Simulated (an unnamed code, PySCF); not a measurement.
C2H4N2OSi, SMILES O[Si@@H]1N=CN=C1.

Geometry: r2SCAN-D4/def2-SVP. The structure was generated by enumeration; whether it is a known compound was not checked. The values are those of a single conformer.

Vertical ionisation energy (IE) and electron affinity (EA) in eV. Rows of orbital energies are one-electron estimates. Where ΔSCF, EOM or ADC give a negative EA the extra electron is unbound and the value depends on the basis.

```
level                                                                       IE    EA
------------------------------------------------------------------------  ----  ----
−ε(HOMO), −ε(LUMO), PBE0/def2-TZVP (PySCF)                                7.48  2.57
−ε(HOMO), −ε(LUMO), PBE/def2-TZVP (PySCF)                                 6.01  3.56
ΔSCF, CAM-B3LYP/def2-SVPD (unnamed code), final states of multiplicity 2 and 2  9.88  0.70
ΔSCF, PBE/def2-SVPD (unnamed code), final states of multiplicity 2 and 2        9.23  0.83
```

Question: What vertical singlet–triplet gap does ΔSCF give with CAM-B3LYP/def2-SVPD (unnamed code) and with PBE/def2-SVPD (unnamed code)? (Estimate from the structure and the level; the computed values follow.)

Answer: 2.86 and 2.37 eV (triplet above singlet where positive).
